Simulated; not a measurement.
Reactions of C$_{4}$H$_{9}$B, SMILES `BC=CCC`.

Calculated with an electronic-structure code (gas phase, PBE0-D4/def2-TZVP geometries, no zero-point term in ΔE). CBS: MP2 limit from def2 TZ/QZ plus the TZ coupled-cluster correction, frozen cores. This one scheme is used for every species. Double bonds are as drawn, so ΔE can hold a change between cis and trans. Functionals use def2-TZVPP. B3LYP here is the variant with VWN-RPA as its local correlation; programs differ in this. def2 core potentials past Kr. For Sn outer-core shells are correlated without core-valence functions, which leaves a few kJ/mol of doubt a bond. Each species was taken in one conformer, which may not be the lowest.

```
                                                              reaction  B3LYP-D4 (kJ/mol)  MP2/CBS(def2) (kJ/mol)  r2SCAN-D4 (kJ/mol)  CCSD/CBS(def2) (kJ/mol)  CCSD(T)/CBS(def2) (kJ/mol)
                             `B/C=C/CC` + `C#CCO` → `C#CCOCC` + `BC=C`                 43                      51                  47                       45                          45
`B/C=C/CC` + `C[NH][Al]([Cl])[Cl]` → `CC[N](C)[Al]([Cl])[Cl]` + `BC=C`                 41                      43                  45                       42                          40
                         `B/C=C/CC` + `COC(O)S` → `BSC(O)OC` + `C=CCC`                -77                     -79                 -83                      -75                         -79
`B/C=C/CC` + `C[Si](C)(F)[AlH2]` → `B[Si](C)(C)F` + `CC/C=[CH]/[AlH2]`                 36                      30                  35                       30                          31
      `B/C=C/CC` + `[OH][SnH2][OH]` → `[BH2][SnH]([OH])[OH]` + `C=CCC`                 50                      45                  53                       40                          42
                                   `B/C=C/CC` + NH₃ → `CC/C=C/N` + BH₃                 86                      92                  88                       90                          91
```

Largest T1 diagnostic: 0.014, for `[OH][SnH2][OH]`.

Wall times of runs on species here (4 to 15 atoms): PBE0-D4/def2-TZVPP single point (17 runs), 0.45 to 8.5 s each on 2 to 4 threads, plus one NVIDIA H100 GPU for 2 of the runs; r2SCAN-D4/def2-TZVPP single point (17 runs), 0.9 to 13 s each on 2 to 4 threads, plus one NVIDIA H100 GPU for 2 of the runs; PBE0-D4/def2-TZVP relaxation (17 runs), 2 to 59 s each on 2 to 4 threads, plus one NVIDIA H100 GPU for 2 of the runs; PBE0-D4/def2-TZVP vibrational analysis (9 runs), 3.5 s to 3.2 min each on 2 to 4 threads. They ran on various AMD EPYC, Arm Neoverse and Intel Xeon processors (where recorded). Some hosts and some GPUs were shared with other jobs. The program was a development build.
